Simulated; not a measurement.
The structure below was handed to an optimiser as a first guess. BClH (intended: SMILES [BH]Cl), all coordinates scaled by 1.25.

```xyz
3

B     -0.2612     0.5377     0.0334
Cl     1.6854    -0.1902    -0.0018
H     -1.4242    -0.3475    -0.0316
```
Charge 0, spin multiplicity 2.

**Question.** Does this structure survive relaxation with frozen-core MP2/def2-TZVP, unrestricted, and what comes out?

**Answer.** After 6 energy evaluations the energy has fallen by 36.6 kcal/mol and the intended bonds are there. Against the start: Newly counted as bonds: B1–H3 (1.46 → 1.19 Å). The end point (Cs): minimum.

Final geometry:
```xyz
3

B     -0.2195     0.4307     0.0267
Cl     1.3923    -0.1534    -0.0012
H     -1.1728    -0.2774    -0.0255
```

At the end point <S²> of the reference = 0.76. Bonds are judged by distance (1.2 times the sum of covalent radii, 1.32 for bridging hydrogen, 1.5 where pieces are held stiffly; atoms across a flat four-ring of two O, N, S or halogen bridges, and doubly bridged s-block atoms, are not joined).
